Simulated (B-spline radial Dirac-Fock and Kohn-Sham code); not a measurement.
Binding energies of Th³⁺

System: thorium as Th³⁺, [Rn] 5f1, inside a Watson sphere of charge -3 and radius 2.4 Å (a model of the Madelung potential; inside it an electron's potential energy is raised by 18.0 eV); nuclear rms radius 5.7848 fm (A = 232).

The run's input, task.json:

```json
{"items": [{
  "Z": 90,
  "q": 3,
  "cfg": [[1, 0, 2], [2, 0, 2], [2, 1, 6], [3, 0, 2], [3, 1, 6], [3, 2, 10], [4, 0, 2], [4, 1, 6], [4, 2, 10], [4, 3, 14], [5, 0, 2], [5, 1, 6], [5, 2, 10], [5, 3, 1], [6, 0, 2], [6, 1, 6]],
  "A": 232,
  "rrms": 5.7848,
  "watson": [-3, 2.4],
  "do": ["binding"]
}]}
```

Command: `python xray_run.py task.json out`

Level of theory: Dirac-Fock energy differences between relaxed states, corrected for Breit and QED terms; an atomic code on a B-spline grid. Correlation energy is missing from these numbers. Energies are counted from the vacuum level.

All terms are in eV, carry their sign (relaxation lowers the binding energy) and add up to the binding energy; ⟨r⟩ is the mean radius of the orbital in the initial state.

| subshell | −ε (Koopmans) | relaxation | Gaunt | retardation | self-energy | vacuum polarisation | binding energy | ⟨r⟩ (bohr) |
| --- | --- | --- | --- | --- | --- | --- | --- | --- |
| K (1s) | 110435.2 | -101.68 | -491.76 | 47.31 | -312.34 | 75.53 | 109652.2 | 0.014 |
| L1 (2s) | 20640.7 | -60.50 | -58.91 | 4.51 | -50.26 | 11.67 | 20487.2 | 0.058 |
| L2 (2p1/2) | 19861.1 | -66.17 | -99.76 | 9.72 | -3.83 | 1.24 | 19702.3 | 0.048 |
| L3 (2p3/2) | 16423.9 | -60.50 | -63.94 | 15.02 | -4.53 | -0.36 | 16309.6 | 0.057 |
| M1 (3s) | 5253.8 | -33.69 | -11.41 | 0.85 | -11.78 | 2.71 | ? | 0.152 |
| M2 (3p1/2) | 4900.8 | -35.22 | -19.51 | 1.56 | -1.18 | 0.32 | 4846.8 | 0.143 |
| M3 (3p3/2) | 4105.1 | -32.11 | -12.02 | 2.99 | -1.18 | -0.11 | 4062.7 | 0.161 |
| M4 (3d3/2) | 3545.0 | -35.74 | -8.64 | 0.82 | 0.78 | -0.13 | 3502.1 | 0.139 |
| M5 (3d5/2) | 3383.0 | -34.70 | -6.00 | 0.90 | 0.37 | -0.12 | 3343.5 | 0.144 |
| N1 (4s) | 1364.8 | -14.88 | -2.49 | 0.18 | -3.09 | 0.72 | 1345.3 | 0.331 |
| N2 (4p1/2) | 1205.8 | -15.01 | -4.41 | 0.33 | -0.24 | 0.08 | 1186.6 | 0.330 |
| N3 (4p3/2) | 998.1 | -13.36 | -2.41 | 0.69 | -0.24 | -0.04 | 982.8 | 0.365 |
| N4 (4d3/2) | 742.6 | -13.59 | -1.29 | 0.10 | 0.24 | -0.04 | 728.0 | 0.363 |
| N5 (4d5/2) | 703.9 | -13.09 | -0.67 | 0.12 | 0.14 | -0.04 | 690.3 | 0.374 |
| N6 (4f5/2) | 367.4 | -13.76 | 0.21 | -0.10 | 0.21 | -0.03 | 353.9 | 0.367 |
| N7 (4f7/2) | 357.6 | -13.50 | 0.49 | -0.10 | 0.17 | -0.03 | 344.7 | 0.372 |
| O1 (5s) | 313.7 | -5.32 | -0.46 | 0.02 | -0.72 | 0.17 | 307.4 | 0.703 |
| O2 (5p1/2) | 250.7 | -5.07 | -0.83 | 0.05 | -0.02 | 0.01 | 244.9 | 0.734 |
| O3 (5p3/2) | 203.4 | -4.36 | -0.38 | 0.13 | -0.02 | -0.01 | 198.8 | 0.809 |
| O4 (5d3/2) | 107.9 | -3.70 | -0.08 | -0.01 | 0.07 | -0.01 | 104.1 | 0.917 |
| O5 (5d5/2) | 100.8 | -3.50 | 0.03 | 0.00 | 0.05 | -0.01 | 97.33 | 0.946 |
| O6,7 (5f) | 9.61 | -1.17 | 0.12 | -0.02 | 0.03 | 0.00 | 8.57 | 1.581 |
| P1 (6s) | 56.55 | -0.93 | -0.07 | 0.00 | -0.14 | 0.03 | 55.44 | 1.572 |
| P2 (6p1/2) | 36.41 | -0.82 | -0.13 | 0.00 | 0.00 | 0.00 | 35.47 | 1.734 |
| P3 (6p3/2) | 27.94 | -0.59 | -0.05 | 0.02 | 0.00 | 0.00 | 27.32 | 1.934 |

Question: Which binding energy belongs in the row of M1 (3s)?

Answer: 5200.5 eV, the sum of the terms in that row (to rounding).

For the deepest level, K (1s), the Breit terms make up -0.405 % of the binding energy, QED -0.216 % and orbital relaxation -0.093 %.

Values without a named source are computed, but for edge energies of neutral atoms, which are taken from tables.
